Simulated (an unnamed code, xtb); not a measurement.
C2HLiN: which of two structures lies lower

Structure X is `[Li][N]=C=[CH]`, a doublet and structure Y is a doublet given by its coordinates. Both are isolated molecules in the gas phase, relaxed with PBE0-D3(BJ)/def2-SVP.

X (Å):

```xyz
5

C    -1.5496    1.4005    1.2722
C    -0.2963    1.5035    1.6754
Li   -4.4216    1.6068    0.6752
N    -2.7301    1.4559    1.0051
H     0.5173    0.8340    1.3926
```

Y (Å):

```yaml
atoms:
  - { symbol: C, position_ang: [-1.2011, 1.9609, 1.7328] }
  - { symbol: C, position_ang: [-1.9609, 0.8803, 1.4171] }
  - { symbol: Li, position_ang: [-1.7530, 1.9284, -0.2165] }
  - { symbol: N, position_ang: [-2.6010, 0.1730, 0.6873] }
  - { symbol: H, position_ang: [-0.8083, 2.1533, 2.7330] }
```

Close contacts (Å): C1–C2 1.36, C1–Li3 2.03, C2–Li3 1.95, C2–N4 1.20, Li3–N4 2.15, C1–H5 1.09.

Energies in hartree; the thermal terms are from PBE0-D3(BJ)/def2-SVP harmonic frequencies (ideal gas, rigid rotor, one conformer each, 298.15 K, 1 atm) and include the zero-point energy:

|  | X | Y |
| --- | --- | --- |
| E, CCSD(T)/def2-TZVP | −138.753378 | −138.769414 |
| zero-point energy | 0.021031 | 0.022120 |
| H(298 K) − E | 0.026845 | 0.027264 |
| G(298 K) − E | −0.004979 | −0.003880 |

**Question.** Work out ΔE, ΔE₀, ΔH and ΔG for X → Y in kJ/mol (1 Eh = 2625.50 kJ/mol) and the equilibrium ratio [Y]/[X].

**Answer.** 1. ΔE = −138.769414 − (−138.753378) = −0.016036 Eh = −42.10 kJ/mol.
2. ΔE₀ = ΔE + ΔZPE = −0.016036 + (+0.001089) Eh = −39.24 kJ/mol.
3. ΔH = ΔE + (+0.000419) Eh = −41.00 kJ/mol.
4. ΔG = ΔE + (+0.001099) Eh = −39.22 kJ/mol, so ΔS = (ΔH − ΔG)/T = −6.0 J/(mol K).
5. kT = 0.9442 mEh, so K = [Y]/[X] = exp(−ΔG/kT) = exp(+15.82) ≈ 7.4 × 10^6.

Structure Y is favoured at this temperature. An error of 4 kJ/mol in ΔG would change K by a factor of 5. Mirror images and further conformers aren't counted.

Other levels gave ΔE = −33.1 (PBE0-D3(BJ)/def2-SVP); −40.2 (HF/def2-TZVP); −32.3 (MP2/def2-TZVP) kJ/mol. Open shells are spin-unrestricted, with notable spin contamination. The correlated steps freeze 3 core orbitals; the last core shell of Li is correlated, in a basis made for valence electrons. Programs: unnamed code.

The unnamed code was a development build.
